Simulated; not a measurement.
Cost and result up the ladder for trans-Pt(CN)2(AsH3)2 (C₂H₆As₂N₂Pt) (13 atoms). The state is a singlet with charge 0. Geometry: r2SCAN-D4/def2-SVP.

```xyz
13

Pt   -0.002   -0.002   -0.009
C    -0.373   -0.319   -1.953
N    -0.589   -0.504   -3.089
As   -0.859    2.223   -0.198
H    -0.244    3.279    0.676
H    -2.313    2.395    0.149
H    -0.817    2.881   -1.549
C     0.369    0.316    1.936
N     0.585    0.501    3.072
As    0.859   -2.223    0.198
H     0.673   -2.919    1.517
H     2.347   -2.367    0.021
H     0.364   -3.262   -0.770
```

The program on 4 threads of Arm Neoverse V1 on a shared host. Times are rough, and most runs start from the orbitals of an earlier one. r2SCAN0-D4/def2-TZVP serves as the yardstick here, not as an exact answer. Differences are given only for rows in sets of like size (and for xTB, whose basis is part of the method), since another set adds its own error. Binding counts from free atoms at the same level (Pt triplet, C triplet, N quartet, As quartet, H doublet; other spins of the atoms weren't run), without zero-point energy or a counterpoise term.

In the def2 sets Pt takes a core potential; there is no spin–orbit coupling. Correlated methods freeze 22 core orbitals; core or outer-core shells of Pt, As are correlated, in sets that lack core-valence functions.

Correlated methods converge slowly with the basis.

```tsv
level	functions	binding energy per atom (eV)	difference from r2SCAN0-D4/def2-TZVP (eV)	remarks
PBE-D4/def2-SVP	182	3.75	–	–
r2SCAN0-D4/def2-TZVP	296	3.53	0.00	–
r2SCAN-D4/def2-TZVP	296	3.65	0.12	–
PBE-D4/def2-TZVP	296	3.77	0.25	–
PBE0-D4/def2-SVP	182	3.61	–	–
PBE0-D4/def2-TZVP (with forces)	296	3.63	0.10	–
MP2/def2-TZVP	296	3.64	0.11	test for broken spin undecided
```

Problem. Estimate how long each takes.

Solution. PBE-D4/def2-SVP 3.1 s; PBE0-D4/def2-SVP 5 s; PBE-D4/def2-TZVP 5.5 s; r2SCAN-D4/def2-TZVP 11 s; MP2/def2-TZVP 12 s; PBE0-D4/def2-TZVP (with forces) 16 s; r2SCAN0-D4/def2-TZVP 16 s. On shared hardware such times vary by a factor of up to 3.
